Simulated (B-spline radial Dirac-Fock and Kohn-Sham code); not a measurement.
# X-ray lines that fill the L2 vacancy in Bh

System: the Bh atom in the configuration [Rn] 5f14 6d5 7s2 (predicted ground configuration).

The computed values come from an atomic code on a B-spline grid: a relativistic independent-particle model: LDA orbitals of the hole state, radiative multipoles to third order, Auger rates from the Coulomb interaction with a continuum orbital, Dirac-Fock energies.

```
       line  multipole  energy (eV)  width (meV)  share (%)
      L2-L3         M1       8282.6         3.05     0.0339
 Lη (L2-M1)         E1      23724.7          198       2.20
      L2-M3         E2      26204.2         13.2      0.146
Lβ1 (L2-M4)         E1      26939.3         6580       73.1
Lγ5 (L2-N1)         E1      30195.1         57.1      0.634
      L2-N3         E2      30987.1         4.44     0.0493
Lγ1 (L2-N4)         E1      31342.9         1680       18.7
      L2-N6         E2      31907.1         14.8      0.165
      L2-O1         E1      32100.9         16.8      0.186
Lγ6 (L2-O4)         E1      32500.7          404       4.48
      L2-P1         E1      32630.5         3.76     0.0417
      L2-O6         E2      32694.9         2.90     0.0322
      L2-P4         E1      32730.6         19.1      0.212
```

The listed lines hold 99.9 % of the radiative rate. The radiative width is 9.01 eV in the length form and 9.27 eV in the velocity form; the two differ because the transition energies are not eigenvalue differences of the potential that gave the orbitals.
